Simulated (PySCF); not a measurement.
Species: Cu(PH3)(OMe), CH6CuOP (singlet state).
Bonds: Cu1–P2, Cu1–O6, O6–C7. Hydrogens: H3, H4, H5 on P2; H8, H9, H10 on C7.

The calculation used PySCF 2.14.0, PBE0-D3(BJ)/def2-SVP geometry optimisation, gas phase.

(1) How far are the bound atoms from Cu1?

(2) What is the shape at Cu1?

(3) What are the other bond lengths?

(4) Give some angles away from the centre.

## Answers

(1) 2 atoms: O6 1.781 Å, P2 2.149 Å. The nearest atom not counted as bound is C7, at 2.86 Å.

(2) Almost linear: angle 176.9°.

(3) P2–H3, P2–H4, P2–H5 1.420 Å; O6–C7 1.371 Å; C7–H8, C7–H9, C7–H10 1.115 Å.

(4) Cu1–O6–C7 129.6°.

Point group: near Cs, missed by 0.36 Å at most; the miss may be what the optimiser left on a soft mode. Charge 0, singlet. No PBE0-D3(BJ)/def2-SVP frequencies stand behind this structure, so it isn't proved a minimum.

Time: 36 s of wall time; peak memory 0.43 GiB. Hardware: an Arm Neoverse V1 with one thread, on a shared host. That covers the optimisation of the geometry.
